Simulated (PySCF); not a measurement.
PySCF input (TPSSh/def2-TZVPD):

```python
from pyscf import gto, scf, dft

mol = gto.M(
    atom='''
    C    -1.80766745   -0.12541184    0.05783242
    C    -0.64325662   -1.09471643    0.03534137
    C     0.66971766   -0.81910144   -0.00925837
    C     1.11178125    0.50812232   -0.04162774
    N     1.62036726    1.56467281   -0.07225544
    H    -1.45419284    0.90727546    0.03235136
    H    -2.48054554   -0.27739282   -0.79844251
    H    -2.42606234   -0.25270018    0.95808535
    H    -0.96521916   -2.14324777    0.06006774
    ''',
    basis='def2-tzvpd',
    charge=-1,
    spin=0,
    verbose=4,
)

mf = dft.RKS(mol, xc='tpssh').density_fit(auxbasis='def2-universal-jkfit')
mf.grids.level = 3
mf.conv_tol = 1e-9
mf.max_cycle = 100
mf.max_memory = 1500
mf.kernel()
if not mf.converged:
    mf = mf.newton()
    mf.kernel(mf.make_rdm1())
mf.analyze()
```

Output:

```
PySCF version 2.14.0

[INPUT] verbose = 4
[INPUT] num. atoms = 9
[INPUT] num. electrons = 36
[INPUT] charge = -1
[INPUT] spin (= nelec alpha-beta = 2S) = 0
[INPUT] symmetry False subgroup None
[INPUT] Mole.unit = angstrom
[INPUT] Symbol           X                Y                Z      unit          X                Y                Z       unit  Magmom
[INPUT]  1 C     -1.807667450000  -0.125411840000   0.057832420000 AA   -3.415996404791  -0.236994030378   0.109287434921 Bohr   0.0
[INPUT]  2 C     -0.643256620000  -1.094716430000   0.035341370000 AA   -1.215578839613  -2.068714236762   0.066785510167 Bohr   0.0
[INPUT]  3 C      0.669717660000  -0.819101440000  -0.009258370000 AA    1.265582958185  -1.547877389837  -0.017495783660 Bohr   0.0
[INPUT]  4 C      1.111781250000   0.508122320000  -0.041627740000 AA    2.100962072927   0.960212022579  -0.078665027785 Bohr   0.0
[INPUT]  5 N      1.620367260000   1.564672810000  -0.072255440000 AA    3.062050342612   2.956803085454  -0.136542992610 Bohr   0.0
[INPUT]  6 H     -1.454192840000   0.907275460000   0.032351360000 AA   -2.748026199903   1.714502138939   0.061135210157 Bohr   0.0
[INPUT]  7 H     -2.480545540000  -0.277392820000  -0.798442510000 AA   -4.687551710111  -0.524196458721  -1.508837670110 Bohr   0.0
[INPUT]  8 H     -2.426062340000  -0.252700180000   0.958085350000 AA   -4.584593383721  -0.477534131828   1.810518915458 Bohr   0.0
[INPUT]  9 H     -0.965219160000  -2.143247770000   0.060067740000 AA   -1.823999862583  -4.050151302385   0.113511577522 Bohr   0.0

nuclear repulsion = 132.919997671075
number of shells = 85
number of NR pGTOs = 304
number of NR cGTOs = 221
basis = def2-tzvpd
ecp = {}

******** <class 'pyscf.df.df_jk.DFRKS'> ********
method = DFRKS
initial guess = minao
damping factor = 0
level_shift factor = 0
DIIS = <class 'pyscf.scf.diis.CDIIS'>
diis_start_cycle = 1
diis_space = 8
diis_damp = 0
SCF conv_tol = 1e-09
SCF conv_tol_grad = None
SCF max_cycles = 100
direct_scf = False
XC library pyscf.dft.libxc version 7.1.2
    S. Lehtola, C. Steigemann, M. J. T. Oliveira, and M. A. L. Marques,  SoftwareX 7, 1–5 (2018)
XC functionals = tpssh
    V. N. Staroverov, G. E. Scuseria, J. Tao, and J. P. Perdew,  J. Chem. Phys. 119, 12129 (2003)
radial grids:
    Treutler-Ahlrichs [JCP 102, 346 (1995); DOI:10.1063/1.469408] (M4) radial grids

becke partition: Becke, JCP 88, 2547 (1988); DOI:10.1063/1.454033
pruning grids: <function nwchem_prune>
grids dens level: 3
symmetrized grids: False
atomic radii adjust function: <function treutler_atomic_radii_adjust>
small_rho_cutoff = 0
Set gradient conv threshold to 3.16228e-05
Initial guess from minao.
tot grids = 109608
******** <class 'pyscf.df.df.DF'> ********
auxbasis = def2-universal-jkfit
init E= -209.958561875926
  HOMO = -0.252069559284145  LUMO = -0.115293010207594  gap/eV = 3.72188
[...]
cycle= 12 E= -209.631924202574  delta_E= -1.65e-10  |g|= 3.56e-06  |ddm|= 9.61e-05
  HOMO = 0.0114783228493209  LUMO = 0.133541919860444  gap/eV = 3.32152
Extra cycle  E= -209.631924202573  delta_E= 1.59e-12  |g|= 3.93e-06  |ddm|= 6.31e-05
converged SCF energy = -209.631924202573
**** SCF Summaries ****
Total Energy =                        -209.631924202572634
Nuclear Repulsion Energy =             132.919997671075237
One-electron Energy =                 -551.831143951966169
Two-electron Energy =                  209.279222078318270
Two-electron Coulomb Energy =          239.539678620689244
DFT Exchange-Correlation Energy =      -30.260456542370981
HOMO-LUMO gap [eV] =                     3.321519657259393
**** MO energy ****
MO #1   energy= -14.0264820078462  occ= 2
MO #2   energy= -9.95368217460921  occ= 2
MO #3   energy= -9.93573355049528  occ= 2
MO #4   energy= -9.93406581609422  occ= 2
MO #5   energy= -9.89403452799542  occ= 2
MO #6   energy= -0.665464594306115 occ= 2
MO #7   energy= -0.586601982477596 occ= 2
MO #8   energy= -0.496375335671452 occ= 2
MO #9   energy= -0.386936259571854 occ= 2
MO #10  energy= -0.263122792942677 occ= 2
MO #11  energy= -0.242990152136541 occ= 2
MO #12  energy= -0.231868858165954 occ= 2
MO #13  energy= -0.182161619810365 occ= 2
MO #14  energy= -0.14736215781554  occ= 2
MO #15  energy= -0.143441999607096 occ= 2
MO #16  energy= -0.121625272556214 occ= 2
MO #17  energy= -0.0450062246129903 occ= 2
MO #18  energy= 0.0114783228493209 occ= 2
MO #19  energy= 0.133541919860444  occ= 0
MO #20  energy= 0.14836989720205   occ= 0
MO #21  energy= 0.161987827024881  occ= 0
MO #22  energy= 0.178410980127928  occ= 0
MO #23  energy= 0.199375894009047  occ= 0
MO #24  energy= 0.204792785678185  occ= 0
MO #25  energy= 0.226593664389003  occ= 0
MO #26  energy= 0.239021763331974  occ= 0
MO #27  energy= 0.247816127503963  occ= 0
MO #28  energy= 0.263029029723987  occ= 0
MO #29  energy= 0.264442470927307  occ= 0
MO #30  energy= 0.283053432691829  occ= 0
MO #31  energy= 0.293720231186553  occ= 0
MO #32  energy= 0.298879205215527  occ= 0
MO #33  energy= 0.301384466501612  occ= 0
MO #34  energy= 0.325256991210451  occ= 0
MO #35  energy= 0.334109865155931  occ= 0
MO #36  energy= 0.345873894661885  occ= 0
MO #37  energy= 0.355414946788305  occ= 0
MO #38  energy= 0.367399248257093  occ= 0
MO #39  energy= 0.371117121099815  occ= 0
MO #40  energy= 0.384640520515483  occ= 0
MO #41  energy= 0.387821279911455  occ= 0
MO #42  energy= 0.395638352090396  occ= 0
MO #43  energy= 0.408940037520415  occ= 0
MO #44  energy= 0.409746780760738  occ= 0
MO #45  energy= 0.424273200530396  occ= 0
MO #46  energy= 0.429014115316912  occ= 0
MO #47  energy= 0.431494269927833  occ= 0
MO #48  energy= 0.435900337830013  occ= 0
MO #49  energy= 0.442836985442681  occ= 0
MO #50  energy= 0.464051719528387  occ= 0
MO #51  energy= 0.480275522228477  occ= 0
MO #52  energy= 0.481575454705858  occ= 0
MO #53  energy= 0.507101355340987  occ= 0
MO #54  energy= 0.512471904141172  occ= 0
MO #55  energy= 0.522358540979345  occ= 0
MO #56  energy= 0.53471702512579   occ= 0
MO #57  energy= 0.540274201107964  occ= 0
MO #58  energy= 0.542847558583287  occ= 0
MO #59  energy= 0.544419027408441  occ= 0
MO #60  energy= 0.552532745245947  occ= 0
MO #61  energy= 0.574897791061362  occ= 0
MO #62  energy= 0.584207411343153  occ= 0
MO #63  energy= 0.603669084522185  occ= 0
MO #64  energy= 0.614734281042234  occ= 0
MO #65  energy= 0.628997458464909  occ= 0
MO #66  energy= 0.638430170481574  occ= 0
MO #67  energy= 0.660057505384029  occ= 0
MO #68  energy= 0.664939864179894  occ= 0
MO #69  energy= 0.666581839428404  occ= 0
MO #70  energy= 0.692101809816938  occ= 0
MO #71  energy= 0.700641366457247  occ= 0
MO #72  energy= 0.720357455400019  occ= 0
MO #73  energy= 0.72153940565406   occ= 0
MO #74  energy= 0.739507293106003  occ= 0
MO #75  energy= 0.757155272775304  occ= 0
MO #76  energy= 0.772114125683632  occ= 0
MO #77  energy= 0.785276641701717  occ= 0
MO #78  energy= 0.789839963045131  occ= 0
MO #79  energy= 0.792373450883647  occ= 0
MO #80  energy= 0.793271391679098  occ= 0
MO #81  energy= 0.823504377317714  occ= 0
MO #82  energy= 0.831192595529351  occ= 0
MO #83  energy= 0.833826922407999  occ= 0
MO #84  energy= 0.856706166888624  occ= 0
MO #85  energy= 0.863413300405525  occ= 0
MO #86  energy= 0.874600933168841  occ= 0
MO #87  energy= 0.897487424712442  occ= 0
MO #88  energy= 0.919046838032924  occ= 0
MO #89  energy= 0.921666791531015  occ= 0
MO #90  energy= 0.935246627879484  occ= 0
MO #91  energy= 0.951366605297954  occ= 0
MO #92  energy= 0.988240461585731  occ= 0
MO #93  energy= 0.99485505532479   occ= 0
MO #94  energy= 0.997316735675481  occ= 0
MO #95  energy= 1.05529086170109   occ= 0
MO #96  energy= 1.06624206152786   occ= 0
MO #97  energy= 1.1048290627656    occ= 0
MO #98  energy= 1.11606735448177   occ= 0
MO #99  energy= 1.15473628559975   occ= 0
MO #100 energy= 1.17269083632723   occ= 0
MO #101 energy= 1.19583501557317   occ= 0
MO #102 energy= 1.24292705467062   occ= 0
MO #103 energy= 1.26818439836646   occ= 0
MO #104 energy= 1.30095313494401   occ= 0
MO #105 energy= 1.31809125149014   occ= 0
MO #106 energy= 1.38523284870502   occ= 0
MO #107 energy= 1.42885308996918   occ= 0
[...]
```
